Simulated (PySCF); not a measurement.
Here is a job for PySCF on NO2 with one N–O bond stretched far beyond its equilibrium length.
```python
from pyscf import gto, scf, dft

mol = gto.M(
    atom='''
O     1.09987865   -0.14484153    0.00060239
N     0.00419222    0.29484101    0.01046273
O    -1.76819028   -0.35793557   -0.02188929
''',
    basis='6-311g**',
    spin=1,
    verbose=4,
)

mf = dft.UKS(mol)
mf.xc = 'b3lyp'
mf.kernel()
```

Task: What does this run give for the dipole moment, <S^2>, number of basis functions?

Result: 
```json
{
 "dipole_moment": "1.66 D",
 "<S^2>": "1.060",
 "number_of_basis_functions": "54"
}
```

The <S^2> is well above that of a pure doublet, so this unrestricted solution is strongly spin-contaminated. These values belong to the stretched geometry, not to NO2 at equilibrium, and to the state on which the SCF converged, which isn't shown to be the lowest.
